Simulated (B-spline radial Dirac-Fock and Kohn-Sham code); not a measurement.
**Form factor and incoherent scattering function of S³⁺**

System: the S³⁺ ion, configuration [Ne] 3s2 3p1, inside a Watson sphere of charge -3 and radius 1.6 Å (a model of the Madelung potential; inside it an electron's potential energy is raised by 27.0 eV).

The run's input, task.json:

```json
{"items": [{
  "Z": 16,
  "q": 3,
  "cfg": [[1, 0, 2], [2, 0, 2], [2, 1, 6], [3, 0, 2], [3, 1, 1]],
  "A": 32,
  "rrms": 3.2611,
  "watson": [-3, 1.6],
  "do": ["scatter"],
  "s": [0.0, 0.04, 0.05, 0.06, 0.08, 0.09, 0.12, 0.15, 0.19, 0.23, 0.29, 0.36, 0.46, 0.57, 0.72, 0.9, 1.12, 1.4, 1.76, 2.2, 2.76, 3.45, 4.32],
  "pz": [0, 0.1, 0.2, 0.3, 0.4, 0.5, 0.6, 0.8, 1.0, 1.2, 1.4, 1.6, 1.8, 2.0, 2.5, 3.0, 4.0, 5.0, 7.0, 10.0, 15.0, 20.0, 30.0, 40.0, 60.0, 100.0],
  "hv_scatter": [2000, 5000, 8047.8, 10000, 17479.3, 20000, 100000, 1000000]
}]}
```

Command: `python xray_run.py task.json out`

These are calculated numbers from a B-spline atomic structure program; the model is Dirac-Fock densities. f₀ is the Fourier transform of the spherical electron density, S the Waller-Hartree incoherent function, and s = sin θ/λ. The electron scattering factor follows from the Mott-Bethe formula f_e = 0.023934 Å⁻¹·(Z − f₀)/s².

| s (Å⁻¹) | f₀ | S | f_e (Å) |
| --- | --- | --- | --- |
| 0 | 13.000 | 0.000 | – |
| 0.04 | 12.875 | 0.188 | 46.750 |
| 0.05 | 12.806 | 0.290 | 30.580 |
| 0.06 | 12.723 | 0.410 | 21.787 |
| 0.08 | 12.519 | 0.698 | 13.017 |
| 0.09 | 12.400 | 0.861 | 10.637 |
| 0.12 | 11.988 | 1.398 | 6.669 |
| 0.15 | 11.516 | 1.961 | 4.770 |
| 0.19 | 10.845 | 2.672 | 3.418 |
| 0.23 | 10.180 | 3.291 | 2.633 |
| 0.29 | 9.269 | 4.040 | 1.916 |
| 0.36 | 8.385 | 4.747 | 1.406 |
| 0.46 | 7.390 | 5.654 | 0.974 |
| 0.57 | 6.474 | 6.610 | 0.702 |
| 0.72 | 5.329 | 7.792 | 0.493 |
| 0.9 | 4.113 | 8.956 | 0.351 |
| 1.12 | 2.990 | 9.985 | 0.248 |
| 1.4 | 2.124 | 10.796 | 0.169 |
| 1.76 | 1.590 | 11.381 | 0.111 |
| 2.2 | 1.305 | 11.819 | 0.073 |
| 2.76 | 1.092 | 12.213 | 0.047 |
| 3.45 | 0.867 | 12.542 | 0.030 |
| 4.32 | 0.624 | 12.779 | 0.020 |

f₀ starts at the number of electrons, 13, and has fallen to half at s ≈ 0.57 Å⁻¹. The sum of ⟨r²⟩ over the electrons is 10.77 bohr². For an ion f_e diverges as s goes to zero, because of the net charge.
